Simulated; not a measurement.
Isomers of C$_{2}$H$_{6}$BFSi, relaxed with PBE0-D4/def2-TZVP; electronic energies, one conformer each and not always the lowest. Functionals use def2-TZVPP; CBS adds triple-zeta CCSD(T) − MP2 to the MP2 limit of def2-TZVPP and def2-QZVPP.

Task: Order them by energy at frozen-core CCSD(T)/CBS, lowest first. (Best estimate.)
A. `B[C@@H]1C[Si@@H]1F`
B. `C[C@H]1B[Si@@H]1F`
C. `B[Si@@H]1C[C@H]1F`
D. `B/C=C(\F)[SiH3]`
E. `C=C(F)B[SiH3]`
F. `CC1[SiH2]B1F`
G. `FB1CC1[SiH3]`

Result: A (0.0 kJ/mol), G (31.1 kJ/mol), F (73.3 kJ/mol), B (77.8 kJ/mol), D (194.9 kJ/mol), E (203.6 kJ/mol), C (280.8 kJ/mol).

Task: How do B3LYP-D4, B3LYP, PBE0-D4, MP2/CBS(def2) place them (kJ/mol, against `B[C@@H]1C[Si@@H]1F`)? (Best estimate.)

Result: the program gave:
```json
{"isomer": "`B/C=C(\\F)[SiH3]`", "B3LYP-D4": "171.9", "B3LYP": "169.5", "PBE0-D4": "196.2", "MP2/CBS(def2)": "216.5"}
{"isomer": "`FB1CC1[SiH3]`", "B3LYP-D4": "22.1", "B3LYP": "20.3", "PBE0-D4": "22.2", "MP2/CBS(def2)": "36.6"}
{"isomer": "`B[Si@@H]1C[C@H]1F`", "B3LYP-D4": "264.3", "B3LYP": "262.0", "PBE0-D4": "260.9", "MP2/CBS(def2)": "301.0"}
{"isomer": "`C=C(F)B[SiH3]`", "B3LYP-D4": "181.5", "B3LYP": "178.3", "PBE0-D4": "200.2", "MP2/CBS(def2)": "233.3"}
{"isomer": "`C[C@H]1B[Si@@H]1F`", "B3LYP-D4": "68.9", "B3LYP": "70.2", "PBE0-D4": "74.3", "MP2/CBS(def2)": "85.3"}
{"isomer": "`CC1[SiH2]B1F`", "B3LYP-D4": "64.3", "B3LYP": "62.1", "PBE0-D4": "58.7", "MP2/CBS(def2)": "83.8"}
```

B3LYP here is the variant with VWN-RPA as its local correlation; programs differ in this.

Wall times of runs on species here (11 atoms): PBE0-D4/def2-TZVPP single point (7 runs), 1 to 4.6 s each; MP2/def2-QZVPP single point (7 runs), 8.5 to 35 s each; PBE0-D4/def2-TZVP relaxation (7 runs), 10 to 75 s each; CCSD(T)/def2-TZVPP single point (7 runs), 33 s to 3.3 min each. They ran on 4 threads of various AMD EPYC, Arm Neoverse and Intel Xeon processors. The hosts were shared, so the times are rough. The program was a development build.
